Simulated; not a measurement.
All-electron atom: Ge+ in [Ar] 3d10 4s2 4p1.

All-electron calculation, Dirac Kohn-Sham, LDA (Slater exchange, Perdew-Wang correlation), spin-unpolarised, spherical densities, finite nucleus; open shells fill j = l - 1/2 first; Fermi nuclear charge, rms radius 4.0742 fm. Program: a radial shooting solver on a logarithmic mesh with Libxc functionals.

Energy parts (eV):
| part | energy |
|---|---|
| total | -57027.218 |
| kinetic | 58213.789 |
| electron-nucleus | -137438.098 |
| Hartree | 24275.089 |
| exchange-correlation | -2077.998 |

Orbitals (lengths in bohr, moments of r in powers of bohr; <r^-3> diverges for s and p1/2):
orbital	occ.	eigenvalue (eV)	<r^-3>
1s1/2	2	-10946.81	-
2s1/2	2	-1377.885	-
2p1/2	2	-1227.971	-
2p3/2	4	-1196.164	957.4
3s1/2	2	-176.6798	-
3p1/2	2	-127.2411	-
3p3/2	4	-122.9510	130.1
3d3/2	4	-38.8790	14.51
3d5/2	6	-38.2915	14.09
4s1/2	2	-20.0881	-
4p1/2	1	-11.5970	-
4p3/2	0	-11.3444	7.715

The highest occupied level is 4p1/2 at -11.597 eV. For comparison, the ionisation energy in NIST's Atomic Spectra Database is 15.935 eV (measured). In exact Kohn-Sham theory the highest level is minus the ionisation energy, but local and semilocal functionals leave it too shallow, through self-interaction and a potential that decays too fast; potentials with the right tail come closer. Summed over all electrons, <r^2> = 27.87 bohr^2, which gives a Langevin (diamagnetic) susceptibility term of -22.1 x 10^-6 cm^3/mol. The electron density at the nucleus is 3.156e+04 e/bohr^3. The density falls to 0.001 e/bohr^3 at r = 3.92 bohr.

Beside tabulated values, note that spin-unpolarised runs miss the spin-polarisation part of the exchange energy of open shells.

The run behind this took 0.1 s of wall time on one thread (processor not recorded).
